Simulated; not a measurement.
Reaction (formal exchange of groups at the Sn–Cl bond): `[Cl][SnH]([Cl])[Cl]` + `CCCNC` → `C[NH][SnH]([Cl])[Cl]` + `CCCCl`

Computed with an electronic-structure code on PBE0-D4/def2-TZVP structures; ΔE is electronic, products minus reactants. CCSD(T)/CBS is the MP2 limit (def2-TZVPP, def2-QZVPP) plus CCSD(T) − MP2 in def2-TZVPP, frozen cores. DFT in def2-TZVPP. def2 core potentials past Kr. For Sn outer-core shells are correlated without core-valence functions, which leaves a few kJ/mol of doubt a bond. One conformer a species, not always the lowest.

CCSD(T)/CBS gives +68.0 kJ/mol.

(1) Another level gave +71.1 kJ/mol. Which?
A. MP2/def2-TZVPP
B. HF/def2-TZVPP
C. B2PLYP/def2-TZVPP
D. PBE0-D4/def2-TZVPP

Largest T1 diagnostic among the species: 0.012.

Results:

(1) C. B2PLYP 71.1, MP2/def2-TZVPP 66.6, PBE0-D4 75.7, HF/def2-TZVPP 84.0 kJ/mol.

From r2SCAN to r2SCAN0 (25 % exact exchange), in def2-TZVPP and without D4, ΔE moves by +3.8 kJ/mol. Leaving LDA and LC-ωPBE aside and taking each functional with its dispersion term where it has one, the values, not all of them listed here, spread over 12.4 kJ/mol, from BLYP-D4 to B97M-V. LDA lies +4.4 kJ/mol from PBE without D4.

CCSD(T)/CBS has its own doubt, a few kJ/mol and more with outer-core shells, so smaller differences from it don't rank the levels.

Wall times of runs on species here (5 to 16 atoms): BLYP-D4/def2-TZVPP single point (4 runs), 1.3 to 3 s each; CCSD(T)/def2-TZVPP single point (4 runs), 52 s to 7.6 min each. They ran on 2 to 4 threads of various Arm Neoverse and Intel Xeon processors (where recorded). Some hosts were shared, and the program was a development build.
